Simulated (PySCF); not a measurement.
Mean harmonic wavenumber (cm⁻¹) of eight silicon and germanium compounds: PBE-D3(BJ) beside TPSSh-D3(BJ), computed with PySCF for isolated molecules in the bases named; differences from unrounded values. The eight are the first of their class met in an unordered collection, after screening for sound electronic states; none was chosen by its value. Each level has its own optimised geometry.

```json
[
 {"molecule": "CH6OSi2, SMILES C1O[SiH2][SiH2]1", "basis": "def2-SVP", "TPSSh-D3(BJ)": "1200"},
 {"molecule": "C2H8FNSi2, SMILES N[SiH2]/C(F)=C\\[SiH3]", "basis": "def2-SVP", "TPSSh-D3(BJ)": "1134"},
 {"molecule": "Ge(H)3(SMe) (CH₆GeS), SMILES [GeH3][S]C", "basis": "def2-SVP", "TPSSh-D3(BJ)": "1298"},
 {"molecule": "F2H4SSi2, SMILES F[SiH](F)S[SiH3]", "basis": "def2-SVP", "TPSSh-D3(BJ)": "902"},
 {"molecule": "CH₅FO₂Si₂, SMILES O[Si@]1(F)CO[SiH2]1", "basis": "def2-SVP", "TPSSh-D3(BJ)": "1079"},
 {"molecule": "Ge(H)(Br)(NH2)2 (BrGeH5N2), SMILES [Br][GeH]([NH2])[NH2]", "basis": "def2-SVP", "TPSSh-D3(BJ)": "1263"},
 {"molecule": "siletan-3-ol (C₃H₈OSi), SMILES OC1C[SiH2]C1", "basis": "def2-SVP", "TPSSh-D3(BJ)": "1371"},
 {"molecule": "CH8O3Si2, SMILES C[Si](O)(O)[SiH2]O", "basis": "def2-SVP", "TPSSh-D3(BJ)": "1185"}
]
```

**Question.** Estimate the PBE-D3(BJ) values and say how PBE-D3(BJ) differs from TPSSh-D3(BJ) over the set. (An estimate is asked for; the answer gives what the named calculation found.)

**Answer.** 
```json
[
 {"molecule": "CH6OSi2, SMILES C1O[SiH2][SiH2]1", "PBE-D3(BJ)": "1155", "difference": "-45"},
 {"molecule": "C2H8FNSi2, SMILES N[SiH2]/C(F)=C\\[SiH3]", "PBE-D3(BJ)": "1098", "difference": "-36"},
 {"molecule": "Ge(H)3(SMe) (CH₆GeS), SMILES [GeH3][S]C", "PBE-D3(BJ)": "1256", "difference": "-42"},
 {"molecule": "F2H4SSi2, SMILES F[SiH](F)S[SiH3]", "PBE-D3(BJ)": "866", "difference": "-36"},
 {"molecule": "CH₅FO₂Si₂, SMILES O[Si@]1(F)CO[SiH2]1", "PBE-D3(BJ)": "1044", "difference": "-35"},
 {"molecule": "Ge(H)(Br)(NH2)2 (BrGeH5N2), SMILES [Br][GeH]([NH2])[NH2]", "PBE-D3(BJ)": "1234", "difference": "-29"},
 {"molecule": "siletan-3-ol (C₃H₈OSi), SMILES OC1C[SiH2]C1", "PBE-D3(BJ)": "1332", "difference": "-38"},
 {"molecule": "CH8O3Si2, SMILES C[Si](O)(O)[SiH2]O", "PBE-D3(BJ)": "1152", "difference": "-32"}
]
```
PBE-D3(BJ) lies below TPSSh-D3(BJ) in 8 and above it in 0 of the eight; the mean signed difference is -37 and the largest -45 cm⁻¹.
